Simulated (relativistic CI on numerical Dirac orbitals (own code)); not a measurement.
Sensitivity of the levels of Mc III to α and to the nuclear radius

Computed by Dirac-Coulomb-Breit CI, orbitals from a KLI potential per configuration, valence Slater integrals scaled by 0.85, P86 correlation energy added to each configuration, derivatives by finite differences, QED left out (own radial code, finite nucleus).

Configuration list (outside the closed core [Rn] 5f14 6d10): 7s2 7p, 7s2 7d, 7s 7p2, 7s2 8s, 7s2 7f, 7s2 8p, 7p3, 7s2 6f. Levels of other configurations are missing.

With x = (α/α₀)² − 1 an excitation energy changes as ω = ω₀ + qx; K = 2q/ω₀ is the relative enhancement. Terms are leading LS components, so labels can repeat. The field-shift factor is F = δν/δ⟨r²⟩ for the transition from the lowest level.

Lowest level 7s2 7p 2P°_1/2.

```csv
Level,ω₀ (cm⁻¹),q (cm⁻¹),K,F (GHz/fm²)
7s2 7p 2P°_3/2,59045.9,134500,4.56,-351
7s 7p2 4P_1/2,86064.2,80310,1.87,-1590
7s2 8s 2S_1/2,114508.6,90730,1.58,152
7s 7p2 4P_3/2,128831.6,178200,2.77,-1400
7s2 7d 2D_5/2,131497.8,147400,2.24,-598
7s2 7d 2D_3/2,133108.1,153900,2.31,-758
7s2 8p 2P°_1/2,136189.3,97580,1.43,-59.4
7s 7p2 4P_5/2,145296.4,187100,2.58,-1490
7s2 8p 2P°_3/2,148680.8,121500,1.63,-129
7s 7p2 2D_3/2,151640.5,185900,2.45,-1720
7s 7p2 2P_1/2,153945.1,185500,2.41,-1750
7s2 6f 2F°_7/2,159375.8,124600,1.56,-131
7s2 6f 2F°_5/2,159823.9,125000,1.56,-131
```

Correlation outside the listed configurations is missing or only estimated: errors of thousands of cm⁻¹ between configurations and terms are usual at this charge. Rates and lifetimes follow the computed energies and can be off by large factors. The fine structure of a lone outer electron comes out too small, for d and f at times inverted, and misplaced configurations move strength between like terms.
